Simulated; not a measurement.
Numerical settings for the protactinium ion Pa25+, [Kr] 4d10 4f14 5s2 5p4. Method: scalar-relativistic Kohn-Sham, SCAN, spin-polarised, spherical densities, finite nucleus; open shells are filled with parallel spins first (spin-orbit coupling, left out, can overturn this in heavy ions); meta-GGA in the generalised Kohn-Sham scheme; Fermi nuclear charge, rms radius 5.6995 fm; computed with a radial shooting solver on a logarithmic mesh with Libxc functionals. The defaults (mesh step 0.008 in ln r, mesh end at 40 bohr or more with all orbitals vanishing there, Anderson mixing 0.5 over 9 steps, residual threshold near 1e-9 with the energy settled to 1e-9 hartree or 1e-11 of itself, here a cap of 65 iterations) give E = -26946.573 hartree and 5p at -739.71 eV in 13 iterations. Run on one thread of a shared host, so times are rough (Arm Neoverse N1): 0.32 s of CPU time, 0.32 s wall, 13 iterations on 2189 mesh points. Changes against that run (0 stands for a change within the tolerance of the run):

| setting | iterations | converged | E (mhartree) | e(5p) (meV) | CPU (s) |
|---|---|---|---|---|---|
| mesh step in ln r 0.02 | 13 | yes | -11.7 | -0.744 | 0.14 |
| mesh step in ln r 0.03 | 13 | yes | +55.6 | +7.6 | 0.11 |
| mesh step in ln r 0.08 | 4 | no | diverged | - | 0.03 |
| mesh end (bohr) 20 | 13 | yes | -0.0272 | 0 | 0.31 |
| mesh end (bohr) 12 | 13 | yes | +0.149 | +0.0105 | 0.31 |
| residual threshold 1e-16 | 65 | no | 0 | +0.00585 | 0.77 |
| residual threshold 0.1 | 12 | yes | 0 | +0.146 | 0.3 |
| mixing 0.01 | 18 | yes | 0 | -0.00712 | 0.42 |
| linear mixing, mixing 1 | 36 | yes | 0 | -0.015 | 0.82 |
| linear mixing, mixing 0.2 | 65 | no | 0 | -0.0446 | 1.3 |
| mixing history 20 | 14 | yes | 0 | 0 | 0.33 |
| iteration cap 8 | 8 | no | -0.118 | +7.53 | 0.21 |

Settings that end as converged yet miss the energy by more than 1 mhartree: mesh step in ln r 0.02 (-0.0117 hartree); mesh step in ln r 0.03 (+0.0556 hartree). A mesh that ends early acts as a hard wall.
